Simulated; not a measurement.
U4+, 88 electrons, occupied as [Rn] 5f2 (the NIST ground configuration). Method: scalar-relativistic Kohn-Sham, r2SCAN, spin-polarised, spherical densities, finite nucleus; open shells are filled with parallel spins first (spin-orbit coupling, left out, can overturn this in heavy ions); meta-GGA in the generalised Kohn-Sham scheme; Fermi nuclear charge, rms radius 5.8571 fm; computed with a radial shooting solver on a logarithmic mesh with Libxc functionals.

Unscreened Slater integrals over Kohn-Sham orbitals (hartree). They are taken over the spin-up orbitals. Empty in this configuration: 6d.

F0(5f,5f): 0.68810
F2(5f,5f): 0.34501
F4(5f,5f): 0.22524
F6(5f,5f): 0.16520
F0(5f,6p): 0.57717
F2(5f,6p): 0.26865
G2(5f,6p): 0.18587
G4(5f,6p): 0.13747
F0(5f,6s): 0.64573
G3(5f,6s): 0.21428
F0(5f,5d): 0.80691
F2(5f,5d): 0.37931
F4(5f,5d): 0.24260
G1(5f,5d): 0.44528
G3(5f,5d): 0.27455
G5(5f,5d): 0.19566
F0(5f,6d): 0.46476
F2(5f,6d): 0.17655
F4(5f,6d): 0.099617
G1(5f,6d): 0.10373
G3(5f,6d): 0.081417
G5(5f,6d): 0.062560
F0(6p,6p): 0.52231
F2(6p,6p): 0.28799
F0(6p,6s): 0.56293
G1(6p,6s): 0.35773
F0(6p,5d): 0.63184
F2(6p,5d): 0.21768
G1(6p,5d): 0.065846
G3(6p,5d): 0.063108
F0(6p,6d): 0.43890
F2(6p,6d): 0.22072
G1(6p,6d): 0.24535
G3(6p,6d): 0.15648
F0(6s,6s): 0.62068
F0(6s,5d): 0.72825
G2(6s,5d): 0.12727
F0(6s,6d): 0.45838
G2(6s,6d): 0.13109
F0(5d,5d): 1.0204
F2(5d,5d): 0.54146
F4(5d,5d): 0.36883
F0(5d,6d): 0.49241
F2(5d,6d): 0.12514
F4(5d,6d): 0.056847
G0(5d,6d): 0.024373
G2(5d,6d): 0.032138
G4(5d,6d): 0.027678
F0(6d,6d): 0.39086
F2(6d,6d): 0.21272
F4(6d,6d): 0.14484

Derived for the open shells (J is the average intra-shell exchange parameter used in DFT+U). 5f: F4/F2 = 0.653, F6/F2 = 0.479, J = (286 F2 + 195 F4 + 250 F6)/6435 = 0.02858 hartree.

Time and hardware: the run behind this took 0.29 s of wall time on one thread (processor not recorded).
